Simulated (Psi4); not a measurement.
Input for Psi4:
```
memory 2 GB

molecule mol {
-1 1
C    -0.306533   -0.145510    0.000000
C     0.996690    0.126981    0.000000
Cl   -0.938088   -1.756506    0.000000
H    -1.077631    0.615437    0.000000
H     1.325563    1.159599    0.000000
}

set {
  basis 6-31g*
  reference rks
}

energy('revpbe')
print_variables()
```

**Question.** What does this run give for the total energy, nuclear repulsion energy, number of basis functions?

**Answer.** 
```json
{
 "total_energy": "-537.390038 Ha",
 "nuclear_repulsion_energy": "80.7994 Eh",
 "number_of_basis_functions": "53"
}
```

A gas-phase anion may not be bound at this level; its values then depend on the basis.
